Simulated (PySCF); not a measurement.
Geometries of 3 isomers of C4H9NSi, from PySCF, PBE0-D3(BJ)/def2-SVP geometry optimisation, gas phase. One conformer each, no zero-point energy, no frequencies.

Question: Which is lowest in electronic energy at this level?
A.
```xyz
15
angstrom
Si    -0.003   -0.004    0.175
C     -0.010   -0.007    2.051
N     -0.014   -0.013    3.211
C      1.791   -0.013   -0.357
H      1.864   -0.044   -1.456
H      2.318   -0.890    0.047
H      2.312    0.891   -0.006
C     -0.891    1.553   -0.366
H     -0.885    1.633   -1.464
H     -0.400    2.449    0.044
H     -1.938    1.550   -0.026
C     -0.904   -1.554   -0.365
H     -1.934   -1.566    0.020
H     -0.390   -2.455    0.001
H     -0.948   -1.606   -1.465
```
B.
```xyz
15
angstrom
C     -1.381    0.724    0.592
C     -0.685   -0.326    0.128
Si    -1.334   -1.342   -1.321
C      0.594   -0.762    0.751
N      1.682   -0.122    0.889
C      1.844    1.219    0.401
H     -2.336    1.025    0.148
H     -1.031    1.313    1.448
H     -1.332   -2.795   -0.970
H     -0.463   -1.155   -2.521
H     -2.724   -0.898   -1.639
H      0.593   -1.804    1.120
H      2.786    1.273   -0.168
H      1.971    1.899    1.260
H      1.021    1.605   -0.227
```
C.
```xyz
15
angstrom
C      2.843   -0.294    0.051
N      1.916   -0.232   -0.801
Si     0.571    0.899   -0.764
C     -1.024   -0.048   -0.657
C     -1.544   -0.497    0.688
C     -2.239    0.606   -0.038
H      3.644   -1.054   -0.040
H      2.937    0.378    0.933
H      0.641    1.823    0.425
H      0.649    1.700   -2.021
H     -1.225   -0.727   -1.493
H     -2.032   -1.474    0.740
H     -0.966   -0.243    1.582
H     -3.211    0.398   -0.493
H     -2.142    1.623    0.353
```

Answer: A. That is Si(CN)Me3 (`C[Si](C)(C)C#N`), 43.5 kcal/mol below the next.

| SMILES | atoms numbered as above | E (Eh) | relative (kcal/mol) | relative (kJ/mol) | dipole (D) |
| --- | --- | --- | --- | --- | --- |
| C[Si](C)(C)C#N | – | -501.50134 | 0.0 | 0.0 | 4.21 |
| C=N[SiH2]C1CC1 | [CH2:1]=[N:2][SiH2:3][CH:4]1[CH2:5][CH2:6]1 | -501.43199 | 43.5 | 182.1 | 1.19 |
| C=C([SiH3])/C=N\C | [CH2:1]=[C:2]([SiH3:3])/[CH:4]=[N:5]\[CH3:6] | -501.40904 | 57.9 | 242.3 | 1.79 |

Cost: 3 timed runs behind this (PBE0-D3(BJ)/def2-SVP geometry optimisation; inputs of 15 atoms) took 28 s to 2.5 min of wall time each, on one thread of Arm Neoverse V2 or Intel Xeon 6975P-C (where recorded). Some hosts were shared, so the times are rough.
